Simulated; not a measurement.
`[F][GeH]([SH])[Cl]` + `ClC(Br)Br` → `[F][Ge]([SH])([Cl])[Cl]` + `BrCBr`  (formal exchange of groups at a Ge–H bond)

Computed with an electronic-structure code on PBE0-D4/def2-TZVP structures; ΔE is electronic, products minus reactants. CCSD(T)/CBS adds triple-zeta CCSD(T) − MP2 to the extrapolated MP2 energy (def2 sets, frozen cores). DFT in def2-TZVPP. B3LYP here is the variant with VWN-RPA as its local correlation; programs differ in this. For Br, Ge outer-core shells are correlated without core-valence functions, which leaves a few kJ/mol of doubt a bond. Scalar relativity is left out up to krypton. One conformer a species, not always the lowest.

`[F][GeH]([SH])[Cl]`:

```xyz
6

F    -1.586    0.595    0.752
Ge   -0.066    0.519   -0.069
S     1.223   -0.956    0.907
Cl   -0.576   -0.085   -2.050
H     0.551    1.914   -0.056
H     0.453   -1.987    0.517
```

`ClC(Br)Br`:

```xyz
5

Cl   -0.880    1.074   -1.075
C    -0.080   -0.085   -0.038
Br    1.753   -0.363   -0.565
Br   -0.211    0.414    1.819
H    -0.582   -1.040   -0.140
```

`[F][Ge]([SH])([Cl])[Cl]`:

Cartesian coordinates in Å:
```
F -1.406 -1.082 -0.558
Ge -0.044 -0.368 0.213
S 1.043 0.931 -1.161
Cl 1.223 -1.947 0.822
Cl -0.845 0.651 1.891
H 0.028 1.814 -1.206
```

`BrCBr`:

Cartesian coordinates in Å:
```
Br -0.726 1.627 -0.424
C -0.104 -0.144 -0.009
Br 1.746 -0.213 0.508
H -0.222 -0.753 -0.897
H -0.694 -0.516 0.821
```

(1) Is it downhill or uphill in electronic energy at CCSD(T)/CBS, and by how much? (Estimate.)

(2) What do these levels give: PBE-D4, PBE0-D4, r2SCAN0-D4, ωB97M-V, B2PLYP, PBE0, B3LYP, MP2/def2-SVP, CCSD(T)/def2-SVP, CCSD/def2-TZVPP, CCSD(T)/def2-TZVPP, MP2/CBS(def2)? (Estimate.)

Largest T1 diagnostic among the species: 0.011.

Results:

(1) The program gave: Downhill: ΔE = -1.57 eV.

(2) The program gave: PBE-D4 -1.50, PBE0-D4 -1.59, r2SCAN0-D4 -1.66, ωB97M-V -1.60, B2PLYP -1.61, PBE0 -1.59, B3LYP -1.60, MP2/def2-SVP -1.63, CCSD(T)/def2-SVP -1.62, CCSD/def2-TZVPP -1.65, CCSD(T)/def2-TZVPP -1.62, MP2/CBS(def2) -1.57 eV.

In def2-TZVPP, CCSD(T) changes the Hartree–Fock value by +0.19 eV (the triples alone add +0.03 eV) and MP2 changes it by +0.20 eV. At CCSD(T), def2-SVP lies −0.05 eV from the extrapolated value and def2-TZVPP −0.05 eV. From PBE to PBE0 (25 % exact exchange), in def2-TZVPP and without D4, ΔE moves by −0.09 eV.

Wall times of runs on species here (5 to 6 atoms): PBE-D4/def2-TZVPP single point (4 runs), 1.2 to 2.8 s each; CCSD(T)/def2-SVP single point (4 runs), 1.6 to 5.5 s each; r2SCAN0-D4/def2-TZVPP single point (4 runs), 3.1 to 7.5 s each; wB97M-V/def2-TZVPP single point (4 runs), 6 to 15 s each; PBE0-D4/def2-TZVP relaxation (4 runs), 11 to 51 s each; PBE0-D4/def2-TZVP vibrational analysis (4 runs), 26 s to 2 min each. They ran on 2 to 4 threads of Arm Neoverse V1 (where recorded). Some hosts were shared, and the program was a development build.
